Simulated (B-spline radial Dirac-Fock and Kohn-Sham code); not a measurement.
**X-ray scattering factor of Sg²⁸⁺**

System: the Sg²⁸⁺ ion in the configuration 1s2 2s2 2p6 3s2 3p6 3d10 4s2 4p6 4d10 4f14 5s2 5p6 5d10 (predicted ground configuration).

The run's input, task.json:

```json
{"items": [{
  "Z": 106,
  "q": 28,
  "cfg": [[1, 0, 2], [2, 0, 2], [2, 1, 6], [3, 0, 2], [3, 1, 6], [3, 2, 10], [4, 0, 2], [4, 1, 6], [4, 2, 10], [4, 3, 14], [5, 0, 2], [5, 1, 6], [5, 2, 10]],
  "A": 269,
  "rrms": 5.9666,
  "do": ["scatter"],
  "s": [0.0, 0.05, 0.1, 0.15, 0.2, 0.25, 0.3, 0.35, 0.4, 0.45, 0.5, 0.6, 0.7, 0.8, 0.9, 1.0, 1.1, 1.2, 1.4, 1.6, 1.8, 2.0, 2.5, 3.0, 3.5, 4.0, 5.0, 6.0],
  "pz": [0, 0.1, 0.15, 0.21, 0.31, 0.45, 0.66, 0.97, 1.4, 2.1, 3.0, 4.4, 6.4, 9.4, 14.0, 20.0, 29.0, 43.0, 62.0, 91.0, 130.0],
  "hv_scatter": [1000, 2000, 8047.8, 10000, 17479.3, 20000, 100000, 500000]
}]}
```

Run with: `python xray_run.py task.json out`

Method: Dirac-Fock densities. Computed with an atomic code on a B-spline grid. f₀ is the Fourier transform of the spherical electron density, S the Waller-Hartree incoherent function, and s = sin θ/λ. The electron scattering factor follows from the Mott-Bethe formula f_e = 0.023934 Å⁻¹·(Z − f₀)/s².

```
s (Å⁻¹)      f₀       S  f_e (Å)
      0  78.000   0.000        –
   0.05  77.820   0.145  269.781
    0.1  77.286   0.574   68.724
   0.15  76.411   1.263   31.475
    0.2  75.217   2.179   18.419
   0.25  73.735   3.280   12.356
    0.3  72.000   4.521    9.042
   0.35  70.052   5.859    7.024
    0.4  67.934   7.253    5.694
   0.45  65.690   8.674    4.764
    0.5  63.362  10.097    4.082
    0.6  58.616  12.899    3.150
    0.7  53.973  15.611    2.541
    0.8  49.632  18.241    2.108
    0.9  45.709  20.800    1.781
      1  42.241  23.282    1.526
    1.1  39.208  25.665    1.321
    1.2  36.559  27.921    1.154
    1.4  32.134  31.977    0.902
    1.6  28.480  35.424    0.725
    1.8  25.315  38.379    0.596
      2  22.547  40.993    0.499
    2.5  17.386  46.675    0.339
      3  14.433  51.556    0.244
    3.5  12.663  55.672    0.182
      4  11.240  58.960    0.142
      5   8.601  63.541    0.093
      6   6.621  66.602    0.066
```

f₀ starts at the number of electrons, 78, and has fallen to half at s ≈ 1.11 Å⁻¹. The sum of ⟨r²⟩ over the electrons is 9.773 bohr². For an ion f_e diverges as s goes to zero, because of the net charge.
